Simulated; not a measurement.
All-electron atom: Re II in [Xe] 4f14 5d5 5f1 (not the ground configuration). All-electron calculation, scalar-relativistic Kohn-Sham, exchange-only B88, spin-polarised, spherical densities, finite nucleus; open shells are filled with parallel spins first (spin-orbit coupling, left out, can overturn this in heavy ions); Fermi nuclear charge, rms radius 5.3698 fm. Program: a radial shooting solver on a logarithmic mesh with Libxc functionals.

X-ray form factor f0, the Fourier transform of the density (f0(0) = 74):

| sin(theta)/lambda (1/angstrom) | f0 (electrons) |
|---|---|
| 0.05 | 72.433 |
| 0.1 | 70.061 |
| 0.15 | 67.038 |
| 0.2 | 63.503 |
| 0.25 | 59.850 |
| 0.3 | 56.293 |
| 0.4 | 49.815 |
| 0.5 | 44.288 |
| 0.6 | 39.581 |
| 0.8 | 31.965 |
| 1 | 26.142 |
| 1.25 | 20.989 |
| 1.5 | 17.711 |
| 2 | 13.993 |

Timing: the run behind this took 0.35 s (wall time) on one thread (processor not recorded).
